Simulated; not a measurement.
Basis-set series for C$_{2}$H$_{8}$SSi$_{2}$, SMILES `C[SiH]1[SiH2]CS1`. The species carries charge 0 and has multiplicity 1. Geometry: relaxed with PBE0-D4/def2-TZVP.

| functional | basis | functions | energy (Eh) | HOMO (eV) | LUMO (eV) |
| --- | --- | --- | --- | --- | --- |
| PBE0-D4 | def2-TZVPP | 300 | -1057.82390 | -6.73 | -0.41 |
| PBE0-D4 | def2-QZVPP | 564 | -1057.85983 | -6.76 | -0.53 |
| ωB97M-V | def2-TZVPP | 300 | -1058.17534 | -8.87 | 1.26 |
| ωB97M-V | def2-QZVPP | 564 | -1058.20938 | -8.90 | 0.95 |

Q: Give the rows for def2-SVP. (Best estimate.)

A: Computed: 
```tsv
functional	basis	functions	energy (Eh)	HOMO (eV)	LUMO (eV)
PBE0-D4	def2-SVP	122	-1057.39155	-6.66	-0.02
ωB97M-V	def2-SVP	122	-1057.73751	-8.76	1.89
```

Positive LUMOs are unbound and depend on the basis.

Wall times of runs on this molecule (13 atoms): PBE0-D4/def2-SVP single point, 0.9 s; PBE0-D4/def2-TZVP vibrational analysis, 2.7 min. They ran on 4 threads of Intel Xeon 6975P-C. The hosts were shared, and the program was a development build.
